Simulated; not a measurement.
`BC([SiH3])Cl` + H₂Te → `[SiH3]C(Cl)[TeH]` + BH₃  (substitution at a C–B bond)

Gas-phase electronic energies from the program, PBE0-D4/def2-TZVP geometries. CBS: MP2 limit from def2 TZ/QZ plus the TZ coupled-cluster correction, frozen cores. This one scheme is used for every species. DFT in def2-TZVPP. Elements past krypton have def2 core potentials. For Te outer-core shells are correlated without core-valence functions, which leaves a few kJ/mol of doubt a bond.

```tsv
species	r2SCAN-D4 energy (Eh)
`BC([SiH3])Cl`	-816.17303
H₂Te	-269.31366
`[SiH3]C(Cl)[TeH]`	-1058.87331
BH₃	-26.58650
```

(1) Work out ΔE.

Largest T1 diagnostic among the species: 0.011.

Answers

(1) ΔE = (-1058.87331) + (-26.58650) − (-816.17303) − (-269.31366) = 0.02688 Eh = +0.73 eV. CCSD(T)/CBS gives +0.55 eV.

In def2-TZVPP, CCSD(T) changes the Hartree–Fock value by −0.08 eV (the triples alone add −0.03 eV) and MP2 changes it by −0.18 eV. The D4 term adds −0.08 eV with B3LYP and −0.04 eV with PBE0; it sums over pairs of atoms, weighted by their polarisabilities, and B3LYP, whose exchange is more repulsive, gets the larger term.

B3LYP here is the variant with VWN-RPA as its local correlation; programs differ in this.

Wall-clock times of runs on species here (3 to 10 atoms): PBE0-D4/def2-TZVPP single point (4 runs), 0.25 to 7.5 s each; CCSD(T)/def2-TZVPP single point (4 runs), 0.75 s to 2.7 min each. They ran on 2 to 4 threads of Arm Neoverse V1 or Intel Xeon Platinum 8259CL (where recorded). Some hosts were shared, and the program was a development build.
